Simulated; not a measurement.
Question: Name a neutral molecule of C, F, Ge, N, S and H with HOMO energy (B3LYP/def2-TZVPP) between -7.15 and -6.85 eV and HOMO energy (PBE/def2-TZVPP) between -6.00 and -5.70 eV (PBE0-D4/def2-TZVP geometry).

Answer: `[NH2][GeH2][S]CF` (-6.97 eV, -5.93 eV); `[F][GeH]1[NH]C[S]1` (-7.01 eV, -5.97 eV); `N[CH2][GeH]([F])[SH]` (-6.99 eV, -5.76 eV); `C[S][GeH]([NH2])[F]` (-6.93 eV, -5.93 eV). Other molecules can fit too; these were computed, each in one conformer that needn't be the lowest.

B3LYP here is the variant with VWN-RPA as its local correlation; programs differ in this.

Wall times of runs on species here: PBE0-D4/def2-TZVP relaxation (4 runs), 20 to 35 s each. They ran on 2 to 4 threads of AMD EPYC 7R13 or Intel Xeon Platinum 8488C, plus one NVIDIA H100 GPU for 3 of the runs. Shared hosts and GPUs; development build.
